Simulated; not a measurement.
Reactions of CH9NOSi2 (`C[Si](N)(O)[SiH3]`).

Isolated molecules relaxed with PBE0-D4/def2-TZVP; ΔE leaves out vibrations. CCSD(T)/CBS is the MP2 limit (def2-TZVPP, def2-QZVPP) plus CCSD(T) − MP2 in def2-TZVPP, frozen cores. This one scheme is used for every species. For As outer-core shells are correlated without core-valence functions, which leaves a few kJ/mol of doubt a bond. Scalar relativity is left out up to krypton. Each species was taken in one conformer, which may not be the lowest.

```tsv
reaction	MP2/CBS(def2) (kJ/mol)	CCSD(T)/CBS(def2) (kJ/mol)
`C[Si](N)(O)[SiH3]` + `C[AsH]C[SiH3]` → `N[Si](O)([SiH3])[SiH3]` + `CC[AsH]C`	67	59
`C[Si](N)(O)[SiH3]` + HCl → `C[Si](O)([SiH3])Cl` + NH₃	-56	-52
`C[Si](N)(O)[SiH3]` + H₂ → `C[SiH](O)[SiH3]` + NH₃	54	47
`C[Si](N)(O)[SiH3]` + H₂ → `C[SiH](N)O` + SiH₄	-28	-28
`C[Si](N)(O)[SiH3]` → `C[SiH3]` + `N[Si]O`	138	131
`C[Si](N)(O)[SiH3]` + `O[SiH3]` → `C[Si](N)(O)O[SiH3]` + SiH₄	-155	-151
`C[Si](N)(O)[SiH3]` + CH₄ → `C[Si](C)(O)[SiH3]` + NH₃	67	66
`C[Si](N)(O)[SiH3]` + `C=C` → `C=C[Si](C)(N)O` + SiH₄	-21	-15
`C[Si](N)(O)[SiH3]` + `CCSS` → `[SiH3]CCSS` + `C[SiH](N)O`	-6	2
`C[Si](N)(O)[SiH3]` + `O[SiH3]` → `N[Si](O)([SiH3])O[SiH3]` + CH₄	-139	-139
```

Largest T1 diagnostic: 0.014, for `N[Si]O`.

Wall-clock times of runs on species here: MP2/def2-QZVPP single point (14 runs), 3.8 to 49 s each. They ran on 2 to 4 threads of various AMD EPYC, Arm Neoverse and Intel Xeon processors (where recorded), plus one NVIDIA H100 GPU for 6 of the runs. Some shared hosts and GPUs; development build.
